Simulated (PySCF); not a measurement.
Someone meant to run PySCF with PBE0/6-31G*, TDA on C$_{2}$H$_{3}$S (SMILES [CH]1CS1), doublet, geometry from GFN2-xTB.

The PySCF input:
```python
from pyscf import gto, scf, dft, tdscf

mol = gto.Mole()
mol.atom = '''
    C     0.052941   -0.723578   -0.775682
    S    -0.048996   -0.074574    0.808611
    C    -0.035316    0.729533   -0.834819
    H     0.835951   -1.371669   -1.116288
    H     0.827210    1.351631   -1.060041
    H    -0.984976    1.177494   -1.098431
'''
mol.basis = '6-31g*'
mol.charge = 0
mol.spin = 1
mol.verbose = 3
mol.build()

mf = dft.UKS(mol)
mf.xc = 'pbe0'
mf.kernel()
td = mf.TDA()
td.nstate = 5
td.kernel()
td.analyze()
```

What the program printed (banner, timings and long lists left out):

```
converged SCF energy = -475.859316675626  <S^2> = 0.75495028  2S+1 = 2.0049442
<class 'pyscf.tdscf.uks.TDA'> does not have attributes  nstate
Excitation energies (eV)
[3.87283232 4.11230336 5.3544821 ]

** Excitation energies and oscillator strengths **
Excited State   1:      3.87283 eV    320.14 nm  f=0.0112
Excited State   2:      4.11230 eV    301.50 nm  f=0.0212
Excited State   3:      5.35448 eV    231.55 nm  f=0.0006
```

Q: Diagnose this run.

A: td.nstate is no attribute, so the default of three states ran. The run ends without an error and gives excitation energies of 3.87, 4.11, 5.35 eV, where the correct input gives 3.87, 4.11, 5.35, 5.50, 5.69 eV. Mend: td.nstates.
```diff
 td = mf.TDA()
-td.nstate = 5
+td.nstates = 5
 td.kernel()
```
